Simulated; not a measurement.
Results of a calculation; reference values are marked as such.
Successive ionisation energies (eV) of one element, from differences of total energies of ions in their ground configurations, starting at charge 88: 14914.0, 15117.2, 31799, 32277, 32745, 33378, 33867, 34346, 40149, 40669, 159256, 161473. Code: a radial shooting solver on a logarithmic mesh with Libxc functionals. Model: scalar-relativistic Kohn-Sham, exchange-only LDA, spin-polarised, spherical densities, point nucleus; open shells are filled with parallel spins first (spin-orbit coupling, left out, can overturn this in heavy ions). Which element is it?

Answer. Fermium (Z = 100). The first species listed is Fm88+ in [Ne] 3s2, the last Fm99+ in 1s1.

Cost: 12 timed runs behind this needed 0.03 to 0.12 s of wall time each (median 0.08 s), on one thread (processor not recorded).
